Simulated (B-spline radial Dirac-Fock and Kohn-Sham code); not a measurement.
Method: Dirac-Fock ΔSCF + Breit + QED. Computed with a radial finite-basis atomic code. Free atoms and ions in their tabulated ground configurations, energies from the vacuum level.

Question: Order these levels by binding energy, lowest first.
A. Ir⁷⁺ 5d
B. Ag⁺ 4p1/2
C. Ir²⁺ 4f5/2
D. U³⁺ 6s
E. Ta⁴⁺ 4f5/2
F. Bk²⁺ 6p1/2

Answer: F (52.18 eV), E (76.67 eV), D (78.87 eV), B (82.47 eV), C (91.57 eV), A (103.5 eV).
